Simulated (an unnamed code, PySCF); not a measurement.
C3H4Cl2Si (SMILES C#C[Si](C)(Cl)Cl), singlet, at a GFN2-xTB geometry, with bond 10-4 at 1.4 times its length. Base run: CASSCF(4,4)/STO-3G in PySCF.

Input for PySCF:
```python
from pyscf import gto, scf, mcscf
import numpy

mol = gto.Mole()
mol.atom = '''
    C     2.57026702    1.18784562    0.93115484
    C     1.48646025    0.77369963    0.61717068
    Si   -0.17777366    0.12643915    0.12476743
    C    -1.55300848    1.05654807    1.04641500
    Cl   -0.24032750   -1.85188580    0.57157115
    Cl   -0.37962100    0.37086767   -1.87943528
    H     3.51845357    1.55134298    1.20691454
    H    -1.52515559    2.11909091    0.82346986
    H    -2.53627279    0.68630453    0.76653087
    H    -1.41073149    0.89598718    2.55165702
'''
mol.basis = 'sto-3g'
mol.verbose = 3
mol.build()

mf = scf.RHF(mol)
mf.kernel()
mc = mcscf.CASSCF(mf, 4, 4)
mc.fix_spin_(ss=0.0)
mc.kernel()
occ = numpy.linalg.eigvalsh(mc.fcisolver.make_rdm1(mc.ci, mc.ncas, mc.nelecas))[::-1]
ss = mc.fcisolver.spin_square(mc.ci, mc.ncas, mc.nelecas)[0]
print('natural occupations', occ.round(4), ' <S^2>', round(ss, 4))
```

Programs used: unnamed code, PySCF; a row that names a program was run with it.

The base run was repeated with changes; each row names its change, and settings that it needs were set with it.

```json
[
 {"change": "base", "ΔE vs base (mEh)": "0.000", "natural occupations": "1.92 1.92 0.08 0.08", "<S^2> of the state": "0.00"},
 {"change": "active space = 10 electrons, 8 orbitals", "ΔE vs base (mEh)": "-39.334", "natural occupations": "2.00 2.00 1.98 1.92 1.92 0.08 0.08 0.02", "<S^2> of the state": "0.00"},
 {"change": "active space = 6 electrons, 5 orbitals", "ΔE vs base (mEh)": "-2.015", "natural occupations": "2.00 1.92 1.92 0.08 0.08", "<S^2> of the state": "0.00"},
 {"change": "code = unnamed; correction = SC-NEVPT2, all electrons", "ΔE vs base (mEh)": "-173.1", "natural occupations": "-", "<S^2> of the state": "-"},
 {"change": "start = MP2 natural orbitals", "ΔE vs base (mEh)": "0.000", "natural occupations": "1.92 1.92 0.08 0.08", "<S^2> of the state": "0.00"},
 {"change": "code = unnamed", "ΔE vs base (mEh)": "0.020", "natural occupations": "-", "<S^2> of the state": "-"},
 {"change": "active space = 8 electrons, 6 orbitals", "ΔE vs base (mEh)": "-3.247", "natural occupations": "2.00 2.00 1.93 1.93 0.08 0.08", "<S^2> of the state": "0.00"},
 {"change": "state_average = 2 states", "ΔE vs base (mEh)": "___", "natural occupations": "-", "<S^2> of the state": "-"},
 {"change": "orbitals = fixed (CASCI); correction = SC-NEVPT2", "ΔE vs base (mEh)": "___", "natural occupations": "___", "<S^2> of the state": "0.00"},
 {"change": "active space = 8 electrons, 9 orbitals", "ΔE vs base (mEh)": "___", "natural occupations": "___", "<S^2> of the state": "0.00"},
 {"change": "fix_spin_ = off", "ΔE vs base (mEh)": "0.000", "natural occupations": "1.92 1.92 0.08 0.08", "<S^2> of the state": "0.00"}
]
```

Q: What belongs in the gaps?

A: 
- state_average = 2 states, ΔE vs base (mEh): 2.555
- orbitals = fixed (CASCI); correction = SC-NEVPT2, ΔE vs base (mEh): -167.8
- orbitals = fixed (CASCI); correction = SC-NEVPT2, natural occupations: 2.00 1.99 0.01 0.00
- active space = 8 electrons, 9 orbitals, ΔE vs base (mEh): -56.672
- active space = 8 electrons, 9 orbitals, natural occupations: 1.98 1.98 1.92 1.92 0.08 0.08 0.03 0.02 0.00

Active orbitals are taken around the Fermi level unless the row says otherwise; CASSCF can end in different local minima, and two programs can end on different orbitals. State-averaged rows give the lowest state.
